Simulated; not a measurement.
`[AlH2][SiH2][ZnH]` + `[SiH3]Cl` → `[AlH2][SiH2][SiH2]Cl` + `[ZnH2]`  (formal exchange of groups at the Si–Zn bond)

Gas-phase electronic energies from the program, PBE0-D4/def2-TZVP geometries. CCSD(T)/CBS adds triple-zeta CCSD(T) − MP2 to the extrapolated MP2 energy (def2 sets, frozen cores). This one scheme is used for every species. DFT in def2-TZVPP. Scalar relativity is left out up to krypton. One conformer a species, not always the lowest. Close contacts that the SMILES don't draw, and that count in the energies: Cl···Al 2.53 Å in `[AlH2][SiH2][SiH2]Cl`.

`[AlH2][SiH2][ZnH]`:

Cartesian coordinates in Å:
```
Al 0.942 0.008 1.576
Si -0.843 0.274 -0.053
Zn -0.178 -0.399 -2.234
H 1.148 -1.378 2.329
H 1.988 1.179 1.830
H -1.290 1.699 -0.125
H -2.037 -0.539 0.334
H 0.269 -0.844 -3.657
```

`[SiH3]Cl`:

Z-matrix (Å, degrees):
```
Si
Cl 1 2.054
H 1 1.481 2 108.5
H 1 1.481 2 108.5 3 -120.0
H 1 1.481 2 108.5 3 120.0
```

`[AlH2][SiH2][SiH2]Cl`:

Z-matrix (Å, degrees):
```
Al
Cl 1 2.531
Si 1 2.475 2 85.1
H 1 1.586 2 100.5 3 -117.5
H 1 1.587 2 100.4 3 116.6
Si 2 2.160 1 89.8 3 -3.0
H 3 1.490 1 121.2 2 112.0
H 3 1.490 1 120.4 2 -105.9
H 6 1.484 2 102.8 1 127.3
H 6 1.484 2 102.9 1 -119.5
```

`[ZnH2]`:

Cartesian coordinates in Å:
```
Zn 0.000 0.000 0.000
H -1.513 -0.184 0.251
H 1.513 0.184 -0.251
```

**Question.** Is it downhill or uphill in electronic energy at CCSD(T)/CBS, and by how much? (Estimate.)

**Answer.** The calculation gave: Uphill: ΔE = +8.7 kJ/mol.

**Question.** What do these levels give: PBE-D4, BLYP-D4, CAM-B3LYP-D4, ωB97X-V, BLYP, PBE0, r2SCAN0, BHLYP, LC-ωPBE, RPA@PBE/def2-TZVPP, HF/def2-SVP, HF/def2-TZVPP? (Estimate.)

**Answer.** The program gave: PBE-D4 -2.3, BLYP-D4 5.7, CAM-B3LYP-D4 7.5, ωB97X-V 3.5, BLYP 22.2, PBE0 7.3, r2SCAN0 6.3, BHLYP 21.1, LC-ωPBE 3.8, RPA@PBE/def2-TZVPP 5.3, HF/def2-SVP 32.4, HF/def2-TZVPP 33.2 kJ/mol.

Largest T1 diagnostic among the species: 0.016.

At CCSD(T), def2-SVP lies +3.8 kJ/mol from the extrapolated value and def2-TZVPP −1.8 kJ/mol. Leaving LDA and LC-ωPBE aside and taking each functional with its dispersion term where it has one, the values, not all of them listed here, spread over 18.5 kJ/mol, from revPBE-D4 to B2PLYP. LDA lies −18.0 kJ/mol from PBE without D4.

Wall-clock times of runs on species here (3 to 10 atoms): revPBE-D4/def2-TZVPP single point (4 runs), 0.65 to 3.2 s each on 2 to 4 threads; PBE0-D4/def2-TZVPP single point (4 runs), 0.75 to 5.5 s each on 2 to 4 threads; CCSD(T)/def2-SVP single point (2 runs), 0.91 to 3.3 s each on 2 threads; LC-wPBE/def2-TZVPP single point (3 runs), 1.6 to 4.3 s each on 2 to 4 threads; PBE0-D4/def2-TZVP relaxation (4 runs), 3.4 to 33 s each on 2 to 4 threads; CCSD(T)/def2-TZVPP single point (2 runs), 2.6 s to 6.7 min each on 2 threads. They ran on Arm Neoverse V2 or virtual AMD Turin (where recorded). Some hosts were shared, and the program was a development build.
